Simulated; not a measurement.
HBe, charge +1, singlet, at a GFN2-xTB geometry (such geometries of metal compounds can be far from the true shape) (a state made from the parent by changing its charge); CAM-B3LYP/6-31G* in the program.

The program was given this input:
Input:
```yaml
crystal:
  periodic: [false, false, false]
  atoms:
    - {symbol: Be, position_ang: [-0.00000000, -0.00000000, -0.27954677]}
    - {symbol: H, position_ang: [0.00000000, 0.00000000, 1.11818707]}
basis:
  gaussian:
    orbitals: 6-31G*
hamiltonian:
  xc: cam_b3lyp
total_charge: 1
```

Output, abridged:

```
Functional definition: CAM-B3LYP
177 factors; their error is unknown
64 factors; integrals over basis functions are off by at most 2.8e-5 eV
mean field evaluation 1: about -405.7177 eV, gradient 9.4e0 eV
mean field evaluation 2: about -406.0841 eV, gradient 2.1e0 eV
mean field evaluation 4: about -406.1039 eV, gradient 1.1e-1 eV
mean field evaluation 8: about -406.0896 eV, gradient 1.6e-2 eV
mean field -406.08958945 eV, -14.9235171549 hartree, gradient 3.4e-5 eV, S^2 0.000000; 0 other end points of the search recorded, 0 dependent functions left out
reference -406.08966421 eV, -14.9235199024 hartree; 2, 2 occupied and 15, 15 virtual orbitals, 177 factors
Total energy: -406.08966421 eV, -14.9235199024 hartree
```
